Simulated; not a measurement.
**Pulling the pair apart**

The pair of Li⁺ (SMILES [Li+], atom 1) and CF4 (SMILES FC(F)(F)F, atoms 2–6), both closed shells, in one local arrangement (a lower one may exist), relaxed at PBE0-D4/def2-TZVP:

```
6
angstrom
Li -0.4334 -0.1768 -2.6058
F -0.1804 1.2556 0.9238
C 0.0975 0.0395 0.5871
F 1.3435 -0.2517 0.7680
F -0.6963 -0.8197 1.1366
F -0.1309 -0.0469 -0.8097
```

CF4 is shifted rigidly along the line between the mean atom positions of the two fragments (negative: closer). Counterpoise interaction energies in kcal/mol. Computed with an electronic-structure code (basis: def2-TZVPPD); correlated methods freeze the cores. The outer core shell of Li, Na, Mg and K is correlated.

| shift (Å) | r2SCAN-D4 | PBE0-D4 | wB97M-V |
| --- | --- | --- | --- |
| -0.18 | -13.83 | -15.23 | -14.72 |
| -0.09 | -15.66 | -16.91 | -16.46 |
| 0.00 | -16.25 | -17.36 | -16.96 |
| 0.09 | -16.09 | -17.07 | -16.71 |
| 0.22 | -15.19 | -16.04 | -15.70 |
| 0.46 | -12.86 | -13.62 | -13.15 |
| 0.91 | -8.92 | -9.54 | -8.89 |
| 1.83 | -4.68 | -4.88 | -4.57 |

Question: What does CCSD(T) give at these shifts? (Judge from chemistry; the value comes from the calculation.)

Answer: The calculation gives: -13.36, -15.26, -15.91, -15.79, -14.94, -12.61, -8.60, -4.46 kcal/mol. For zero shift, CCSD(T) at an estimated basis limit (MP2 extrapolated from triple and quadruple zeta, plus CCSD(T) − MP2 in triple zeta) gives -16.56 kcal/mol. These are counterpoise interaction energies, counted from the two frozen fragments.

T1 diagnostic: at most 0.012.

For scale, one of the runs: CCSD(T)/def2-TZVPPD, 219 basis functions, launched by `dft run in.yaml --threads 4 --pin off --events-out ev --progress --plain --max-ram 9574MiB`. The run took 30 s on 4 CPU threads of an Intel Xeon 6975P-C (shared host), with 4.4 GiB of host memory at its peak.
